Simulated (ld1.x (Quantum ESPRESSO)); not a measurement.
**Building the ultrasoft potential for Te (Z = 52) (PBEsol, scalar-relativistic).**

```json
{
 "Element": "tellurium",
 "Generator": "ld1.x (Quantum ESPRESSO) 7.5",
 "Type": "ultrasoft",
 "Functional": "PBEsol",
 "Relativity": "scalar-relativistic",
 "Frozen core": "[Kr]",
 "Valence charge": "16",
 "Reference configuration": "4d10 5s1.75 5p4.25",
 "Partial waves": "5s (bound): rcut 1.15, rcutus 1.60 bohr; 5s channel at 3.35 Ry: rcut 1.15, rcutus 1.60 bohr; 5p (bound): rcut 1.25, rcutus 1.70 bohr; 5p channel at -0.1 Ry: rcut 1.25, rcutus 1.70 bohr; 4d (bound): rcut 0.70, rcutus 0.85 bohr; 4d channel at -1.55 Ry: rcut 0.70, rcutus 0.85 bohr",
 "Local potential": "all-electron potential smoothed inside 0.85 bohr (lloc = -1)",
 "Core correction": "none",
 "Augmentation charge": "PSQ, radius 0.70 bohr"
}
```

Question: Is a potential produced?

Answer: No. ld1.x (Quantum ESPRESSO) 7.5 stopped with "chargeps: negative rho": the pseudo-density turned negative during the self-consistent test, most likely because a state had been found with a wrong node count and its wave set to zero before. Before that it printed "Warning: n=1, l=0 expected 0 nodes, found 1".

Time and hardware: the run behind this lasted 0.81 s of wall time on one thread (processor not recorded).
